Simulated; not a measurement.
`[CH3][SnH]([CH3])[AlH2]` + SiH₄ → `[CH3][SnH]([AlH2])[SiH3]` + CH₄  (formal exchange of groups at the Sn–C bond)

Gas-phase electronic energies from the program, PBE0-D4/def2-TZVP geometries. CCSD(T)/CBS is the MP2 limit (def2-TZVPP, def2-QZVPP) plus CCSD(T) − MP2 in def2-TZVPP, frozen cores. This one scheme is used for every species. DFT in def2-TZVPP. B3LYP here is the variant with VWN-RPA as its local correlation; programs differ in this. Elements past krypton have def2 core potentials. For Sn outer-core shells are correlated without core-valence functions, which leaves a few kJ/mol of doubt a bond.

CCSD(T)/CBS gives -55.9 kJ/mol.

(1) Another level gave -55.9 kJ/mol. Which?
A. B3LYP-D4/def2-TZVPP
B. B2PLYP/def2-TZVPP
C. PBE0-D4/def2-TZVPP
D. HF/def2-TZVPP

Largest T1 diagnostic among the species: 0.012.

Results:

(1) B. B2PLYP -55.9, B3LYP-D4 -60.6, HF/def2-TZVPP -50.7, PBE0-D4 -66.9 kJ/mol.

CCSD(T)/CBS has its own doubt, a few kJ/mol and more with outer-core shells, so smaller differences from it don't rank the levels.

Wall-clock times of runs on species here (5 to 13 atoms): PBE0-D4/def2-TZVPP single point (4 runs), 0.25 to 4 s each; CCSD(T)/def2-TZVPP single point (4 runs), 0.55 s to 5.1 min each. They ran on 2 to 4 threads of Arm Neoverse V1 or Intel Xeon Platinum 8488C (where recorded). Some hosts were shared, and the program was a development build.
